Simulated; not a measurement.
Task: All-electron atom: No III in [Rn] 5f14 (the NIST ground configuration). Calculated with a radial shooting solver on a logarithmic mesh with Libxc functionals: scalar-relativistic Kohn-Sham, exchange-only B88, spin-polarised, spherical densities, point nucleus. Some entries of the table are withheld. Estimate them.

orbital,occ.,eigenvalue (eV),<r^2> (bohr^2)
1s,2,-150501.1,0.0001914
2s,2,-29331.42,(1)
2p,6,(2),0.002706
3s,2,-7646.164,0.01817
3p,6,(3),0.02052
3d,10,-4821.140,(4)
4s,2,-2066.755,0.08212
4p,6,-1534.095,0.09941
4d,10,-1083.060,0.1073
4f,14,-632.7635,0.1006
5s,2,-487.8009,(5)
5p,6,-316.1668,0.4331
5d,10,-160.3165,0.5825
6s,2,-78.0061,1.621
6p,6,-39.5638,2.737
5f,14,-19.6408,(6)

Result: 
(1) 2s <r^2> (bohr^2): 0.002822
(2) 2p eigenvalue (eV): -23269.81
(3) 3p eigenvalue (eV): -6004.688
(4) 3d <r^2> (bohr^2): 0.01727
(5) 5s <r^2> (bohr^2): 0.3315
(6) 5f <r^2> (bohr^2): 1.371

Timing: the run behind this took 0.48 s (wall time) on one thread (processor not recorded).
